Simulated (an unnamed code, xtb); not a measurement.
Molecule: sum formula GaH$_{2}$Br, net charge 0, singlet state. SMILES: [GaH2][Br]

Atoms: Ga1, Br2, H3, H4. Bonds: Ga1-Br2, Ga1-H3, Ga1-H4.

Optimised bond lengths (Å) and angles (degrees) at several levels: GFN1-xTB with xtb; SVWN5/def2-TZVP with the unnamed code; PBE/def2-TZVP with the unnamed code; r2SCAN/def2-TZVP with the unnamed code; PBE0/def2-TZVP with the unnamed code.

| coordinate | GFN1-xTB | SVWN5/def2-TZVP | PBE/def2-TZVP | r2SCAN/def2-TZVP | PBE0/def2-TZVP |
|---|---|---|---|---|---|
| Ga1-Br2 | 2.337 | 2.270 | … | 2.291 | 2.295 |
| Ga1-H3 | 1.533 | 1.554 | … | 1.551 | 1.557 |
| Br2-Ga1-H3 | 116.5 | 114.8 | … | 115.2 | 115.4 |
| H3-Ga1-H4 | 127.1 | 130.4 | … | 129.6 | 129.2 |

**Question.** What belongs in the gaps?

**Answer.** 
- Ga1-Br2, PBE/def2-TZVP: 2.312
- Ga1-H3, PBE/def2-TZVP: 1.566
- Br2-Ga1-H3, PBE/def2-TZVP: 115.1
- H3-Ga1-H4, PBE/def2-TZVP: 129.8
